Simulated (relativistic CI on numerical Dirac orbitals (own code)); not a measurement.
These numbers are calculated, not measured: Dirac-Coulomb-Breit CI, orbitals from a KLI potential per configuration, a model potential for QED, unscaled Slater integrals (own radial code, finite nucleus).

The strongest absorption lines from the ground level of an ion, among the configurations computed and to levels below about 366 eV (vacuum wavelength in Å, gf): 35.051 (0.57), 35.194 (7), 35.329 (3.9), 35.392 (0.55), 35.489 (8.3), 44.006 (0.65), 44.119 (0.35), 44.272 (0.57).

Q: Which ion is it?
A. Ac LI
B. Bk LVII
C. Ac XLIX
D. Tl XLI

A: C. Ac XLIX has 41 electrons and the ground level 4s2 4p6 4d5 2D_5/2; the strongest line goes to 4s2 4p6 4d4 4f 2F°_7/2. The pattern of lines fixes the number of electrons, and along that sequence the line energies rise steadily with the charge (about as its square where n changes within one kind of shell, about linearly where n is kept but much faster in heavy ions where fine structure, which grows about as Z⁴, sets the gap, and irregularly where shells cross), which fixes Z. Configurations outside the model, such as inner-shell arrays, can give stronger lines. At this charge energies of transitions that change n are usually good to better than 1 %, and those within a shell (Δn = 0) to a few per cent.

LS names give the leading component of a level, which can be under half, so a name can repeat, a term be missing and a line seem to break the LS rules.

Time and hardware: the run behind this took 1.2 s (wall time) on one thread of Arm Neoverse V1. The host was shared, so the time is rough.
